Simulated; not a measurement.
Name a neutral molecule of B, C, N and H with LUMO energy (PBE/def2-TZVPP) between -4.75 and -4.45 eV and HOMO energy (PBE0/def2-TZVPP) between -10.40 and -10.10 eV (PBE0-D4/def2-TZVP geometry).

`CB(C#N)C#N` (-4.66 eV, -10.23 eV). Other molecules can fit too; these were computed, each in one conformer that needn't be the lowest.

Wall times of runs on this molecule (9 atoms): PBE0-D4/def2-TZVPP single point, 4.4 s; PBE0-D4/def2-TZVP vibrational analysis, 3.6 min. They ran on 2 threads (processor not recorded). The program was a development build.
